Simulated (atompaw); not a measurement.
## krypton: PAW (atompaw) pseudisation with LDA (PW92), scalar-relativistic reference atom.

Kr (Z = 36), PAW, made with atompaw 4.2.0.5 (LDA (PW92), scalar-relativistic). Core [Ar] 3d10, reference 4s2 4p4 (charge +2). Waves: 4s (bound): rc 1.15 bohr; 4s channel at -2.65 Ry: rc 1.10 bohr; 4p (bound): rc 1.05 bohr; 4p channel at -1.25 Ry: rc 1.05 bohr; 4d channel at -0.05 Ry: rc 1.15 bohr. Local part: bessel scheme, radius 0.85 bohr. Core correction: smooth core density matched at 1.05 bohr. Augmentation charge: sinc compensation charge, radius 0.90 bohr; PAW radius 1.15 bohr; waves and projectors: custom polynom2 7 10 vanderbiltortho.

All-electron outer shells of the reference configuration (LDA (PW92), scalar-relativistic, ld1.x):

```
shell  level (eV)  outermost node (bohr)  outermost maximum (bohr)
   4s      -46.27                   0.64                      1.31
   4p      -31.15                   0.67                      1.48
```

Question: Does the generator finish with these settings?

Answer: Yes, a potential is produced.

Question: Estimate the cutoffs (Ry, on a coarse ladder) from which the occupation-weighted sum of valence levels, in a spherical-Bessel basis at the reference potential, stays within 10 and 1 mRy of its value at 400 Ry.

Answer: 300 Ry and over 300 Ry.

Question: What does a ghost test show?

Answer: Ghost state, extra bound levels that the all-electron valence spectrum of the same l lacks: p at -121.0 eV. A true bound ghost makes a file unfit for plane-wave use.

Question: Is the overlap operator S = 1 + Σ q|β⟩⟨β| positive definite (Bessel basis up to 400 Ry)?

Answer: Yes: its lowest eigenvalue is 0.47 (s channel).

Question: Which valence shell sets the plane-wave cutoff?

Answer: 4p: its level needs over 300 Ry to come within 1 mRy, against 180 Ry for 4s.

Run time: the atompaw run behind this took 2.6 s of wall time on one thread (processor not recorded).
